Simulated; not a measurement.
Consider the ligand exchange at a B–O bond: `CCOB(F)Cl` + CH₃OH → `COB(F)Cl` + `CCO`.

Gas-phase electronic energies from the program, PBE0-D4/def2-TZVP geometries. CCSD(T)/CBS adds triple-zeta CCSD(T) − MP2 to the extrapolated MP2 energy (def2 sets, frozen cores). This one scheme is used for every species. Functionals use def2-TZVPP. Each species was taken in one conformer, which may not be the lowest.

`CCOB(F)Cl`:

Cartesian coordinates in Å:
```
C 0.579 -0.219 1.302
C 0.800 -0.048 -0.180
O -0.279 -0.610 -0.921
B -1.365 0.056 -1.313
F -2.304 -0.598 -1.971
Cl -1.626 1.776 -1.008
H 0.442 -1.273 1.553
H -0.303 0.336 1.630
H 1.443 0.158 1.853
H 0.917 1.007 -0.441
H 1.694 -0.583 -0.506
```

CH₃OH:

```xyz
6

C    -0.129    0.271    0.192
O     0.630   -0.887   -0.070
H     0.051    0.543    1.232
H    -1.206    0.103    0.066
H     0.170    1.118   -0.438
H     0.485   -1.147   -0.982
```

`COB(F)Cl`:

Z-matrix (Å, degrees):
```
C
O 1 1.414
H 1 1.091 2 111.7
H 1 1.091 2 108.6 3 -120.9
H 1 1.090 2 108.2 3 120.8
B 2 1.333 1 126.0 3 5.7
Cl 6 1.765 2 124.1 1 -0.3
F 6 1.320 2 118.3 1 179.8
```

`CCO`:

```xyz
9

C     0.509   -0.215   -0.727
C    -0.294   -0.245    0.556
O    -0.425    1.030    1.150
H     0.631   -1.224   -1.131
H     1.498    0.211   -0.552
H     0.008    0.387   -1.491
H     0.209   -0.864    1.302
H    -1.281   -0.694    0.375
H    -0.855    1.613    0.519
```

```csv
level,ΔE (kcal/mol)
r2SCAN-D4,0.5
ωB97X-V,0.6
BLYP,-0.2
CAM-B3LYP,0.1
LC-ωPBE,0.2
HF/def2-TZVPP,0.3
MP2/def2-QZVPP,0.9
SCS-MP2/def2-QZVPP,0.8
```

(1) What does CCSD(T)/CBS give? (Best estimate.)

Largest T1 diagnostic among the species: 0.012.

Results:

(1) Computed: +0.8 kcal/mol. The listed levels differ from it by -0.3, -0.2, -1.0, -0.7, -0.6, -0.5, 0.1, 0.0 kcal/mol.

Leaving LDA and LC-ωPBE aside and taking each functional with its dispersion term where it has one, the values, not all of them listed here, spread over 0.4 kcal/mol, from B2PLYP to BHLYP-D4.

CCSD(T)/CBS has its own doubt, a few kJ/mol and more with outer-core shells, so smaller differences from it don't rank the levels.

Wall-clock times of runs on species here (6 to 11 atoms): PBE0-D4/def2-TZVPP single point (4 runs), 1.2 to 2.8 s each; r2SCAN-D4/def2-TZVPP single point (4 runs), 2.6 to 4.5 s each; wB97X-V/def2-TZVPP single point (4 runs), 4 to 6.5 s each; PBE0-D4/def2-TZVP relaxation (4 runs), 6 to 32 s each; CCSD(T)/def2-TZVPP single point (4 runs), 6.5 s to 3.5 min each; PBE0-D4/def2-TZVP vibrational analysis (4 runs), 29 s to 2.6 min each. They ran on 2 to 4 threads of AMD EPYC 7B13 (where recorded). Some hosts were shared, so the times are rough. The program was a development build.
